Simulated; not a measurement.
Charge is removed step by step from the 6s down level of Np+, starting from [Xe] 4f14 5d10 5f4 6s(up 1, down 1) 6p6 6d1 7s1. Calculated with a radial shooting solver on a logarithmic mesh with Libxc functionals: scalar-relativistic Kohn-Sham, BLYP, spin-polarised, spherical densities, finite nucleus; open shells are filled with parallel spins first (spin-orbit coupling, left out, can overturn this in heavy ions); Fermi nuclear charge, rms radius 5.7436 fm.

[
 {"removed (e)": "0", "E - E(0) (eV)": "0.000", "eigenvalue (eV)": "-54.328", "E minus straight line (eV)": "0.000"},
 {"removed (e)": "0.25", "E - E(0) (eV)": "13.902", "eigenvalue (eV)": "-57.007", "E minus straight line (eV)": "-1.044"},
 {"removed (e)": "0.5", "E - E(0) (eV)": "28.485", "eigenvalue (eV)": "-59.780", "E minus straight line (eV)": "-1.405"},
 {"removed (e)": "0.75", "E - E(0) (eV)": "43.773", "eigenvalue (eV)": "-62.633", "E minus straight line (eV)": "-1.064"},
 {"removed (e)": "1", "E - E(0) (eV)": "59.782", "eigenvalue (eV)": "-65.556", "E minus straight line (eV)": "0.000"}
]

Removing the whole electron costs 59.782 eV by Delta-SCF, against 54.328 eV from minus the eigenvalue at the starting occupation. Slater's transition state (half an electron removed) gives 59.780 eV. Integrating minus the eigenvalue over the occupation (Janak's theorem) gives 59.833 eV. In this scalar-relativistic scheme the density is built from large components alone, so the theorem holds only approximately. The mean slope of the eigenvalue, de/dn, is 11.2 eV per electron.

Run times: 5 timed runs behind this needed 0.59 to 0.65 s of wall time each (median 0.63 s), on one thread (processor not recorded).
